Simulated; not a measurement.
A set of 12 reactions (ligand exchange), with CCSD(T)/CBS values in kJ/mol:

```
                                                           reaction      ΔE
                               `CCB(O)OC` + H₂S → `CCB(O)S` + CH₃OH    64.7
         `F[B]([AlH2])[SiH3]` + CH₃OH → `CO[B]([AlH2])[SiH3]` + H–F   -18.5
        `O[SiH2]C(F)F` + `N[SiH](O)O` → `O[SiH2]N[SiH](O)O` + `FCF`  -110.5
                            `NB[SiH2]Cl` + H–F → `NBF` + `[SiH3]Cl`  -144.8
`CO[SiH2][GeH3]` + `[NH2][AlH2]` → `[AlH2][NH][SiH2][GeH3]` + CH₃OH    32.0
          `F[SiH2]C#C[SiH2]Cl` + `SS` → `SS[SiH2]Cl` + `C#C[SiH2]F`   -28.8
             `[OH][Al]([OH])[F]` + NH₃ → `[NH2][Al]([OH])[F]` + H₂O    43.4
                          `B[SiH2]CF` + `CCO` → `B[SiH2]OCC` + `CF`  -108.7
            `O[SiH]([SiH3])[TeH]` + HCl → `O[SiH]([SiH3])Cl` + H₂Te   -34.7
            `[OH][In]([Cl])[Br]` + HCl → `[Cl][In]([Cl])[Br]` + H₂O   -83.3
                         `CB[SiH](N)N` + HCl → `N[SiH](N)Cl` + `BC`  -150.3
        `[F][SnH]([Cl])[Br]` + CH₃NH₂ → `C[NH][SnH]([F])[Cl]` + HBr    90.4
```

Calculated with an electronic-structure code (gas phase, PBE0-D4/def2-TZVP geometries, no zero-point term in ΔE). CCSD(T)/CBS adds triple-zeta CCSD(T) − MP2 to the extrapolated MP2 energy (def2 sets, frozen cores). This one scheme is used for every species. Functionals use def2-TZVPP. def2 core potentials past Kr. For Br, Ge, In, Sn, Te outer-core shells are correlated without core-valence functions, which leaves a few kJ/mol of doubt a bond. Scalar relativity is left out up to krypton. Each species was taken in one conformer, which may not be the lowest.

(1) Give the mean, mean absolute and largest difference (level minus CCSD(T)/CBS, kJ/mol) for: PBE-D4, ωB97X-V, ωB97M-V, PBE, r2SCAN, PBE0, HF/def2-TZVPP, MP2/def2-TZVPP, SCS-MP2/def2-TZVPP, CCSD(T)/def2-TZVPP, HF/def2-QZVPP, MP2/def2-QZVPP, SCS-MP2/def2-QZVPP, CCSD/CBS(def2). (Best estimate.)

The largest T1 diagnostic in the set is 0.015, for `CO[B]([AlH2])[SiH3]` (customary mark 0.02).

CCSD(T)/CBS is a level of theory with its own doubt, and the functionals carry their triple-zeta basis error, so these figures describe this set and don't rank the functionals.

Results:

(1) Computed: 
```csv
level,mean,mean absolute,largest
PBE-D4,3.9,6.0,14.1
ωB97X-V,0.7,3.8,9.6
ωB97M-V,-0.4,4.2,-10.5
PBE,4.9,6.4,16.3
r2SCAN,0.9,4.1,-10.1
PBE0,2.2,4.6,10.9
HF/def2-TZVPP,-2.9,16.6,-37.3
MP2/def2-TZVPP,-2.6,3.7,-7.9
SCS-MP2/def2-TZVPP,-1.7,5.1,-11.5
CCSD(T)/def2-TZVPP,-0.1,3.2,-6.9
HF/def2-QZVPP,-2.9,16.9,-38.0
MP2/def2-QZVPP,-2.5,3.3,-9.7
SCS-MP2/def2-QZVPP,-1.7,3.8,-9.4
CCSD/CBS(def2),-0.1,2.2,4.8
```

Wall times of runs on species here (2 to 15 atoms): PBE-D4/def2-TZVPP single point (42 runs), 0.2 to 14 s each on 2 to 4 threads, plus one NVIDIA H100 GPU for 2 of the runs; B97M-V/def2-TZVPP single point (38 runs), 0.45 to 25 s each on 2 to 4 threads; MP2/def2-QZVPP single point (25 runs), 4.6 to 35 s each on 2 to 4 threads, plus one NVIDIA H100 GPU for 2 of the runs; PBE0-D4/def2-TZVP vibrational analysis (38 runs), 0.8 s to 9.6 min each on 2 to 4 threads. They ran on various AMD EPYC, Arm Neoverse and Intel Xeon processors (where recorded). Some hosts and some GPUs were shared with other jobs. The program was a development build.
